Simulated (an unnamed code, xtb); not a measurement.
One start, two levels: HfCl4 (intended: SMILES [Cl][Hf]([Cl])([Cl])[Cl]), every atom displaced at random, sigma 0.40 A.

```xyz
5

Hf    -0.4364     0.4923    -0.1028
Cl     0.3186    -0.0049    -1.8719
Cl     0.3281     1.8651     0.7962
Cl    -2.0040    -1.3841     0.3227
Cl     1.7938    -0.9683     0.8556
```
Charge 0, spin multiplicity 1.

With GFN2-xTB as run in xtb the first stationary point (minimum) lies 115.0 kcal/mol below the start; the intended bonds are there; point group Td.

Problem. What does B3LYP (VWN5)/def2-TZVP with def2 ECPs, restricted (unnamed code) give from the same start?

Solution. The same connectivity: the first stationary point (minimum) lies 203.1 kcal/mol below the start; the intended bonds are there; point group Td.
Distances (Å): Hf1–Cl2 2.337, Hf1–Cl3 2.337, Hf1–Cl4 2.337, Hf1–Cl5 2.337; angles (°): Cl2–Hf1–Cl3 109.5, Cl2–Hf1–Cl4 109.5, Cl2–Hf1–Cl5 109.5, Cl3–Hf1–Cl4 109.5, Cl3–Hf1–Cl5 109.5, Cl4–Hf1–Cl5 109.5. Spin–orbit coupling is left out, which matters for heavy atoms. Bonds are judged by distance (1.2 times the sum of covalent radii, 1.32 for bridging hydrogen, 1.5 where pieces are held stiffly; atoms across a flat four-ring of two O, N, S or halogen bridges, and doubly bridged s-block atoms, are not joined).
